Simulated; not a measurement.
Consider the formal exchange of groups at a B–S bond: `[SiH3]OB(S)Cl` + `FCC1CO1` → `FCB(Cl)O[SiH3]` + `SC1CO1`.

Isolated molecules relaxed with PBE0-D4/def2-TZVP; ΔE leaves out vibrations. CCSD(T)/CBS is the MP2 limit (def2-TZVPP, def2-QZVPP) plus CCSD(T) − MP2 in def2-TZVPP, frozen cores. Functionals use def2-TZVPP. One conformer a species, not always the lowest.

Task: Is it downhill or uphill in electronic energy at CCSD(T)/CBS, and by how much? (Best estimate.)

Result: Computed: Uphill: ΔE = +0.90 eV.

Task: What do these levels give: r2SCAN-D4, PBE, CCSD/def2-TZVPP, CCSD(T)/def2-TZVPP, SCS-MP2/def2-QZVPP, CCSD/CBS(def2)? (Estimate.)

Result: the program gave: r2SCAN-D4 0.89, PBE 0.85, CCSD/def2-TZVPP 0.92, CCSD(T)/def2-TZVPP 0.92, SCS-MP2/def2-QZVPP 0.91, CCSD/CBS(def2) 0.90 eV.

Largest T1 diagnostic among the species: 0.012.

From PBE to PBE0 (25 % exact exchange), in def2-TZVPP and without D4, ΔE moves by +0.05 eV.

Wall times of runs on species here: CCSD(T)/def2-TZVPP single point (4 runs), 60 s to 3.9 min each. They ran on 2 to 4 threads of various Arm Neoverse and Intel Xeon processors. Shared hosts; development build.
